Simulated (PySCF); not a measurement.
A PySCF script (with the pyscf-properties extension) for the NMR shieldings of SMILES CN[SiH2]n1cncc1F, C₄H₈FN₃Si, on a GFN2-xTB geometry:

```python
import basis_set_exchange as bse
import numpy as np
from pyscf import gto, dft
from pyscf.prop import nmr

atoms = """
C     2.948356    0.301310   -0.405424
N     1.514533    0.353352   -0.241360
Si    0.640149   -0.692052    0.787741
N    -1.037587   -0.220842    0.533050
C    -1.776859   -0.304891   -0.609178
N    -3.003533    0.090957   -0.461386
C    -3.122012    0.463737    0.846861
C    -1.919935    0.268761    1.448397
F    -1.533876    0.479677    2.709779
H     3.391381   -0.094716    0.504475
H     3.245289   -0.342833   -1.238614
H     3.344573    1.302414   -0.581452
H     1.055065    0.791888   -1.026190
H     0.979972   -0.423079    2.178294
H     0.669463   -2.128173    0.472042
H    -1.361457   -0.670032   -1.526194
H    -4.040521    0.836554    1.248710
"""
names = dict.fromkeys(["C", "N", "Si", "F", "H"], "pcSseg-1")
basis = {el: gto.basis.parse(bse.get_basis(n, elements=[el], fmt="nwchem")) for el, n in names.items()}
mol = gto.M(atom=atoms, basis=basis, charge=0, verbose=0)
mf = dft.RKS(mol, xc="PBE0")
mf.grids.level = 2
mf.grids.alignment = dft.numint.BLKSIZE   # the property module wants whole blocks of grid points
mf.conv_tol = 1e-9
mf.kernel()

calc = nmr.RKS(mf)   # GIAO
C = mf.mo_coeff
Co = C[:, mf.mo_occ > 0]
resp = mf.gen_response(singlet=True, hermi=2)
def vind(x):   # induced exchange potential for any number of trial vectors
    d = np.einsum("pi,xij,qj->xpq", C, 2 * x.reshape(-1, C.shape[1], Co.shape[1]), Co, optimize=True)
    return np.einsum("xpq,pi,qj->xij", resp(d - d.transpose(0, 2, 1)), C, Co, optimize=True).ravel()
mo1, _ = nmr.rhf.solve_mo1(calc, with_cphf=vind)
sigma = calc.kernel(mo1)
for i, s in enumerate(sigma):   # ppm
    print("%2d %-2s %9.2f" % (i, mol.atom_pure_symbol(i), np.trace(s) / 3))
```

Task: What are the results?

Result: 
```
 0 C     157.50
 1 N     251.00
 2 Si    392.68
 3 N      88.01
 4 C      54.64
 5 N     -43.96
 6 C      74.09
 7 C      27.53
 8 F     328.76
 9 H      29.25
10 H      28.75
11 H      28.71
12 H      31.60
13 H      26.30
14 H      26.18
15 H      24.83
16 H      24.95
```

These numbers come from an equivalent density-fitted implementation of the same equations, which agrees with the script to about 0.01 ppm for H and up to a few tenths of a ppm for heavy atoms, so last digits may differ.

Task: Turn these shieldings into chemical shifts. Chemical shifts δ = σref − σ; TMS for $^{13}$C (σref 186.93), $^{29}$Si (σref 349.16), $^{1}$H (σref 31.72); $^{15}$N (σref 267.73) vs NH3; $^{19}$F (σref 170.95) vs CFCl3, all at this level.

Result: Averaging equivalent atoms: C 7: 159.4; C 4: 132.3; C 6: 112.8; C 0: 29.4; N 5: 311.7; N 3: 179.7; N 1: 16.7; Si 2: -43.5; F 8: -157.8; H 15: 6.89; H 16: 6.76; H 13/14: 5.48; H 9/10/11: 2.82; H 12: 0.12 ppm. Unscaled 19F shifts against computed CFCl3 carry errors that often reach 10 to 50 ppm. Experimental scales use liquid or dissolved standards, which lie at an offset from isolated NH3 (liquid NH3: subtract about 20 ppm). Unscaled 15N shifts of sp2 nitrogen come out 20 to 40 ppm too high even then.

Size and cost of the density-fitted run: 200 basis functions, 33 s wall time on 1 thread of an Arm Neoverse V1, shared host; peak memory 0.88 GiB.
